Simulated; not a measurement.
TiH3. Charge 0, multiplicity 2. Geometry relaxed at PBE-D4/def2-TZVP.

| atom | x (Å) | y (Å) | z (Å) |
| --- | --- | --- | --- |
| Ti1 | -0.179 | -0.089 | 0.162 |
| H2 | -0.484 | 1.614 | 0.218 |
| H3 | -0.612 | -0.894 | -1.308 |
| H4 | 1.275 | -0.630 | 0.929 |

Q: Estimate the harmonic wavenumbers at UKS PBE-D4/def2-TZVP (unscaled). Is this a minimum?

A: 292, 645, 645, 1626, 1626, 1651 cm⁻¹. Yes, no mode is imaginary beyond noise. Zero-point energy 38.8 kJ/mol. It took 3.5 s on 4 threads of AMD EPYC 9R45 on a shared host.
